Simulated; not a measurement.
Reactions of `C[O][SnH2][F]`.

Program: an electronic-structure code. Geometries: PBE0-D4/def2-TZVP. ΔE: electronic, gas phase. CCSD(T)/CBS adds triple-zeta CCSD(T) − MP2 to the extrapolated MP2 energy (def2 sets, frozen cores). This one scheme is used for every species. Functionals use def2-TZVPP. Elements past krypton have def2 core potentials. For Ga, Se, Sn outer-core shells are correlated without core-valence functions, which leaves a few kJ/mol of doubt a bond. Scalar relativity is left out up to krypton. Each species was taken in one conformer, which may not be the lowest.

| reaction | MP2/CBS(def2) (kcal/mol) | r2SCAN-D4 (kcal/mol) | CCSD/CBS(def2) (kcal/mol) |
| --- | --- | --- | --- |
| `C[O][SnH2][F]` + `[SiH3][NH][AlH][SeH]` → `C[O][SnH2][SeH]` + `[F][AlH][NH][SiH3]` | -22.0 | -19.7 | -21.2 |
| `C[O][SnH2][F]` + CH₃SH → `C[O][SnH2][S]C` + H–F | -2.1 | 2.2 | 0.6 |
| `C[O][SnH2][F]` + `CC#CNC` → `C[NH][SnH]([F])[O]C` + `C#CC` | -16.1 | -10.4 | -15.1 |
| `C[O][SnH2][F]` + `BN[SiH2][SiH3]` → `BN(C)[SiH2][SiH3]` + `[OH][SnH2][F]` | -8.3 | -6.5 | -6.7 |
| `C[O][SnH2][F]` + `CN[SiH](C)S` → `C[NH][SnH2][F]` + `CO[SiH](C)S` | -7.2 | -6.7 | -7.1 |
| `C[O][SnH2][F]` + `BCB` → `B[CH2][SnH2][F]` + `BOC` | -30.2 | -29.2 | -29.3 |
| `C[O][SnH2][F]` + `OC1(F)N[SiH2]1` → `C[O][SnH2][OH]` + `FC1(F)N[SiH2]1` | 10.5 | 10.3 | 10.3 |
| `C[O][SnH2][F]` + `S[SiH](Cl)CCl` → `[F][SnH2][CH2]Cl` + `CO[SiH](S)Cl` | -14.3 | -14.0 | -14.7 |
| `C[O][SnH2][F]` + `O[BH][GaH2]` → `O[BH][SnH2][F]` + `C[O][GaH2]` | -18.0 | -19.2 | -16.4 |
| `C[O][SnH2][F]` + `NC[SiH3]` → `C[O][SnH]([NH2])[F]` + `C[SiH3]` | -27.5 | -25.1 | -25.5 |

Question: Give the CCSD(T)/CBS values in the same order. (An estimate is asked.)

Answer: the program gave: -21.0, -0.2, -15.6, -7.3, -7.0, -29.8, 10.4, -14.2, -17.0, -25.9 kcal/mol.

Largest T1 diagnostic: 0.015, for `C[O][GaH2]`.

Wall-clock times of runs on species here (2 to 15 atoms): PBE0-D4/def2-TZVPP single point (31 runs), 0.15 to 8 s each on 2 to 4 threads, plus one NVIDIA H100 GPU for 3 of the runs; PBE0-D4/def2-TZVP vibrational analysis (24 runs), 1.2 s to 7.6 min each on 2 to 4 threads, plus one NVIDIA H100 GPU for one of the runs. They ran on various AMD EPYC, Arm Neoverse and Intel Xeon processors (where recorded). Some hosts and some GPUs were shared, so the times are rough. The program was a development build.
